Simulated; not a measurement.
Reaction (formal exchange of groups at the Si–C bond): `C#C[SiH]([SiH3])Cl` + `BC1CC1` → `B[SiH]([SiH3])Cl` + `C#CC1CC1`

Program: an electronic-structure code. Geometries: PBE0-D4/def2-TZVP. ΔE: electronic, gas phase. CCSD(T)/CBS is the MP2 limit (def2-TZVPP, def2-QZVPP) plus CCSD(T) − MP2 in def2-TZVPP, frozen cores. Functionals use def2-TZVPP. B3LYP here is the variant with VWN-RPA as its local correlation; programs differ in this.

```json
{"level": "PBE-D4", "ΔE (kJ/mol)": "80.4", "difference from CCSD(T)/CBS": "-14.9"}
{"level": "r2SCAN-D4", "ΔE (kJ/mol)": "89.5", "difference from CCSD(T)/CBS": "-5.8"}
{"level": "ωB97X-V", "ΔE (kJ/mol)": "87.4", "difference from CCSD(T)/CBS": "-7.9"}
{"level": "ωB97M-V", "ΔE (kJ/mol)": "94.8", "difference from CCSD(T)/CBS": "-0.5"}
{"level": "B2PLYP", "ΔE (kJ/mol)": "95.0", "difference from CCSD(T)/CBS": "-0.3"}
{"level": "PBE", "ΔE (kJ/mol)": "79.8", "difference from CCSD(T)/CBS": "-15.5"}
{"level": "r2SCAN", "ΔE (kJ/mol)": "89.3", "difference from CCSD(T)/CBS": "-6.0"}
{"level": "PBE0", "ΔE (kJ/mol)": "81.5", "difference from CCSD(T)/CBS": "-13.8"}
{"level": "B3LYP", "ΔE (kJ/mol)": "88.9", "difference from CCSD(T)/CBS": "-6.4"}
{"level": "HF/def2-TZVPP", "ΔE (kJ/mol)": "91.9", "difference from CCSD(T)/CBS": "-3.4"}
{"level": "SCS-MP2/def2-TZVPP", "ΔE (kJ/mol)": "100.5", "difference from CCSD(T)/CBS": "5.2"}
{"level": "CCSD(T)/def2-TZVPP", "ΔE (kJ/mol)": "94.0", "difference from CCSD(T)/CBS": "-1.3"}
{"level": "HF/def2-QZVPP", "ΔE (kJ/mol)": "92.6", "difference from CCSD(T)/CBS": "-2.7"}
{"level": "MP2/def2-QZVPP", "ΔE (kJ/mol)": "103.3", "difference from CCSD(T)/CBS": "8.0"}
{"level": "HF/CBS(def2)", "ΔE (kJ/mol)": "92.7", "difference from CCSD(T)/CBS": "-2.6"}
{"level": "CCSD/CBS(def2)", "ΔE (kJ/mol)": "93.6", "difference from CCSD(T)/CBS": "-1.7"}
{"level": "CCSD(T)/CBS", "ΔE (kJ/mol)": "95.3", "difference from CCSD(T)/CBS": "0"}
```

Largest T1 diagnostic among the species: 0.012.

CCSD(T)/CBS has its own doubt, a few kJ/mol and more with outer-core shells, so smaller differences from it don't rank the levels.

Wall times of runs on species here (10 to 11 atoms): PBE-D4/def2-TZVPP single point (4 runs), 1.7 to 3.7 s each; r2SCAN-D4/def2-TZVPP single point (4 runs), 3.2 to 7.5 s each; wB97M-V/def2-TZVPP single point (4 runs), 7.5 to 18 s each; B97M-V/def2-TZVPP single point (3 runs), 6.5 to 16 s each; MP2/def2-QZVPP single point (4 runs), 14 to 29 s each; PBE0-D4/def2-TZVP vibrational analysis (3 runs), 94 s to 3.1 min each. They ran on 2 to 4 threads of Arm Neoverse V1 or Arm Neoverse V2. The hosts were shared, and the program was a development build.
